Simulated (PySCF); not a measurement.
One of the candidates below gave these computed data.

All candidates are C8H12.

| technique | computed result |
| --- | --- |
| Polarisability | 105.2 au [CAM-B3LYP/def2-SVPD] |
| 13C NMR | chemical shifts (computed TMS as zero) by class: 148.5 (1 C), 145.6 (1 C), 137.4 (1 C), 123.4 (1 C), 42.4 (1 C), 31.7 (2 C), 20.1 (1 C) ppm [GIAO PBE0/pcSseg-1] |
| UV, first state | lowest singlet excitation: 5.62 eV (221 nm, f = 0.997) [TDDFT CAM-B3LYP/def2-SVPD] |
| Valence photoelectron | vertical ionisation energy: 8.29 eV [ΔSCF CAM-B3LYP/def2-SVPD] |
| Rotational structure | rotational constants A, B, C: 8.367, 0.762, 0.742 GHz [PBE0-D3(BJ)/def2-SVP] |
| Triplet | lowest triplet excitation (Tamm–Dancoff): 3.11 eV [TDA CAM-B3LYP/def2-SVPD] |
| 1H NMR | chemical shifts (computed TMS as zero) by class: 6.35 (1 H), 6.07 (1 H), 5.70 (1 H), 5.34 (1 H), 5.26 (1 H), 2.64 (1 H), 1.97 (2 H), 1.80 (1 H), 1.77 (2 H), 1.59 (1 H) ppm [GIAO PBE0/pcSseg-1] |
| Dipole | 0.60 D [CAM-B3LYP/def2-SVPD] |

Electronic properties: PySCF, gas phase, density fitting. Levels stand in brackets. The structure is a single PBE0-D3(BJ)/def2-SVP conformer in the gas phase; no vibrational or solvent corrections. Each NMR value is the plain mean over a class of atoms that symmetry, rotation or inversion makes alike.

Task: Which candidate is it?
A. `C#CC1CCCCC1`
B. `CC#CCC1CCC1`
C. `C=CC(=C)C1CCC1`
D. `C=C/C=C/C1CCC1`
E. `C=C(C)/C=C\C(=C)C`

Result: D. It is `C=C/C=C/C1CCC1`. Numbering: `[CH2:1]=[CH:2]/[CH:3]=[CH:4]/[CH:5]1[CH2:6][CH2:7][CH2:8]1`. Its formula, C8H12, gives 3 degrees of unsaturation: 1 ring and 2 π bonds in the structure found. 8 carbons fall into 7 classes; from least to most shielded: alkene CH carbon [C4] (148.5 ppm), alkene CH carbon [C2] (145.6 ppm), alkene CH carbon [C3] (137.4 ppm), terminal =CH2 carbon [C1] (123.4 ppm), allylic carbon [C5] (42.4 ppm), four-membered-ring carbon [C6/C8] (31.7 ppm, 2 C), four-membered-ring carbon [C7] (20.1 ppm). Hydrogen classes from least to most shielded: 1 H on an alkene CH carbon, C2 (6.35 ppm), 1 H on an alkene CH carbon, C3 (6.07 ppm), 1 H on an alkene CH carbon, C4 (5.70 ppm), 1 H on a terminal =CH2 carbon, C1 (5.34 ppm), 1 H on a terminal =CH2 carbon, C1 (5.26 ppm), 1 H on an allylic carbon, C5 (2.64 ppm), 2 H on 2 four-membered-ring carbons, C6/C8 (1.97 ppm), 1 H on a four-membered-ring carbon, C7 (1.80 ppm), 2 H on 2 four-membered-ring carbons, C6/C8 (1.77 ppm), 1 H on a four-membered-ring carbon, C7 (1.59 ppm). The first electron is taken from the HOMO, whose largest Löwdin shares are 0.23 on the terminal =CH2 carbon, 0.22 on an alkene CH carbon, 0.19 on an alkene CH carbon and 0.16 on an alkene CH carbon. By its constants the optimised geometry is an asymmetric top.

The others, at the same levels:
- `C=CC(=C)C1CCC1` fails: its computed 13C shifts are 157.6 (1 C), 146.7 (1 C), 122.3 (1 C), 121.3 (1 C), 38.0 (1 C), 29.6 (2 C), 20.1 (1 C) ppm, 1H shifts are 6.43 (1 H), 5.36 (1 H), 5.35 (1 H), 5.28 (1 H), 5.23 (1 H), 3.00 (1 H), 2.03 (2 H), 1.92 (1 H), 1.81 (2 H), 1.63 (1 H) ppm and rotational constant A is 3.352 GHz (against 8.367 GHz).
- `CC#CCC1CCC1` fails: its computed 13C shifts are 83.3 (1 C), 81.2 (1 C), 37.3 (1 C), 30.2 (2 C), 28.7 (1 C), 19.6 (1 C), 4.7 (1 C) ppm, 1H shifts are 2.21 (1 H), 2.04 (2 H), 1.96 (2 H), 1.80 (3 H), 1.76 (1 H), 1.61 (1 H), 1.45 (2 H) ppm and rotational constant A is 5.827 GHz (against 8.367 GHz).
- `C=C(C)/C=C\C(=C)C` fails: its computed lowest singlet excitation is 5.11 eV (242 nm, f = 0.487) (against 5.62 eV), static isotropic polarisability is 103.1 au (against 105.2 au) and rotational constant A is 3.557 GHz (against 8.367 GHz).
- `C#CC1CCCCC1` fails: it has 6 carbon classes against 7; its computed 13C shifts are 92.0 (1 C), 74.0 (1 C), 35.3 (2 C), 30.5 (1 C), 28.1 (2 C), 27.7 (1 C) ppm, 1H shifts are 1.93 (1 H), 1.87 (1 H), 1.81 (2 H), 1.60 (2 H), 1.49 (1 H), 1.16 (2 H), 1.10 (2 H), 1.06 (1 H) ppm and rotational constant A is 4.268 GHz (against 8.367 GHz).

Each candidate is one conformer, not necessarily the lowest. The conformers computed, where there is a choice (atom-mapped SMILES and torsion angles):
- `[CH2:1]=[CH:2]/[CH:3]=[CH:4]/[CH:5]1[CH2:6][CH2:7][CH2:8]1`: C1–C2–C3–C4 180°, C3–C4–C5–C6 130°
- `[CH2:1]=[CH:2][C:3](=[CH2:4])[CH:5]1[CH2:6][CH2:7][CH2:8]1`: C1–C2–C3–C4 -177°, C2–C3–C5–C6 69°
- `[CH3:1][C:2]#[C:3][CH2:4][CH:5]1[CH2:6][CH2:7][CH2:8]1`: C3–C4–C5–C6 66°
- `[CH2:1]=[C:2]([CH3:3])/[CH:4]=[CH:5]\[C:6](=[CH2:7])[CH3:8]`: C1–C2–C4–C5 -138°, C4–C5–C6–C7 -140°

The conformers of `C#CC1CCCCC1` aren't listed.

Wall time of the runs with 20 atoms in the input: PBE0/pcSseg-1 NMR shielding (4 runs), 30 to 52 s each; TDDFT CAM-B3LYP/def2-SVPD (2 runs), 1.9 to 3.5 min each; PBE0-D3(BJ)/def2-SVP geometry optimisation (5 runs), 52 s to 3.5 min each. They ran on one thread (processor not recorded). The times give a sense of scale, and aren't a controlled comparison.
